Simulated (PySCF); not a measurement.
The vertical singlet excitations below were computed for one of the candidates. Level of theory: TDDFT wB97X-D/def2-SVPD, vertical, gas phase, core orbitals frozen in the response in PySCF. Geometries: GFN2-xTB, one conformer each.

```json
{"state": "S1", "ν̃ (cm⁻¹)": "32000", "f": "0.0053", "main configurations (H = HOMO, L = LUMO)": "H→L (70%), H-1→L (25%)"}
{"state": "S2", "ν̃ (cm⁻¹)": "40960", "f": "0.0012", "main configurations (H = HOMO, L = LUMO)": "H-2→L (90%)"}
{"state": "S3", "ν̃ (cm⁻¹)": "46070", "f": "0.054", "main configurations (H = HOMO, L = LUMO)": "H-1→L (59%), H→L (20%), H-3→L (9%)"}
{"state": "S4", "ν̃ (cm⁻¹)": "49180", "f": "0.086", "main configurations (H = HOMO, L = LUMO)": "H-3→L (70%)"}
{"state": "S5", "ν̃ (cm⁻¹)": "57140", "f": "0.0042", "main configurations (H = HOMO, L = LUMO)": "H-3→L+3 (32%), H-3→L+2 (20%)"}
{"state": "S6", "ν̃ (cm⁻¹)": "58910", "f": "0.058", "main configurations (H = HOMO, L = LUMO)": "H-4→L (78%)"}
{"state": "S7", "ν̃ (cm⁻¹)": "58980", "f": "0.123", "main configurations (H = HOMO, L = LUMO)": "H→L+1 (74%)"}
{"state": "S8", "ν̃ (cm⁻¹)": "60680", "f": "0.0090", "main configurations (H = HOMO, L = LUMO)": "H→L+2 (41%), H-5→L (24%)"}
```

Orbital energies (eV): HOMO-3 -10.71, HOMO-2 -10.57, HOMO-1 -10.32, HOMO -9.40, LUMO -0.14, LUMO+1 1.98, LUMO+2 2.19.

Question: Which structure fits? All have the formula C7H8O.
A. `CC#CC1=COCC1`
B. `C(=C)[C@H](C(=O)C#C)C`
C. `C=C(OC)C#CC=C`
D. `C(=C(\C)C=O)/C#CC`
E. `O=C[C@]12[C@H]3[C@H]([C@H]3C1)C2`

Answer: B. Its S1 lies at 3.97 eV; the nearest of the others has S1 at 4.28 eV. S1 is HOMO→LUMO (70%), HOMO-1→LUMO (25%). Löwdin shares by element: HOMO carbon 48% or more, oxygen 29% (atoms not listed hold the other 23%); LUMO carbon 55% or more, oxygen 25% (atoms not listed hold the other 19%). At the same level the other candidates give, for their lowest levels:
- `O=C[C@]12C[C@@H]3[C@H](C1)[C@@H]32`: 4.28 eV (f 0.000); 6.39 eV (f 0.033); 7.05 eV (f 0.001); 7.54 eV (f 0.003); 7.58 eV (f 0.020); T1 3.72 eV; HOMO -9.26, LUMO 1.07 eV
- `CC#CC1=COCC1`: 5.29 eV (f 0.359); 5.69 eV (f 0.000); 5.84 eV (f 0.000); 5.97 eV (f 0.000); 6.52 eV (f 0.008); T1 3.33 eV; HOMO -7.53, LUMO 1.66 eV
- `C=CC#CC(=C)OC`: 4.87 eV (f 0.473); 5.11 eV (f 0.000); 5.83 eV (f 0.001); 6.22 eV (f 0.132); 6.53 eV (f 0.015); T1 3.02 eV; HOMO -8.14, LUMO 0.37 eV
- `CC#C/C=C(/C)C=O`: 3.52 eV (f 0.000); 4.59 eV (f 0.390); 4.80 eV (f 0.000); 6.33 eV (f 0.000); 6.74 eV (f 0.061); T1 2.82 eV; HOMO -8.75, LUMO -0.41 eV

Conformer computed: `[CH:1]#[C:2][C:3](=[O:4])[C@H:5]([CH3:6])[CH:7]=[CH2:8]`: C2–C3–C5–C6 -163°, C3–C5–C7–C8 -102°.
Triplets come from the Tamm–Dancoff approximation.

Run times: 5 timed runs behind this (TDDFT wB97X-D/def2-SVPD; inputs of 16 atoms) took 55 s to 3.4 min of wall time each (median 1.8 min), on one thread of Arm Neoverse N1 or Intel Xeon at 2.5 GHz (where recorded). Some hosts were shared, so the times are rough.
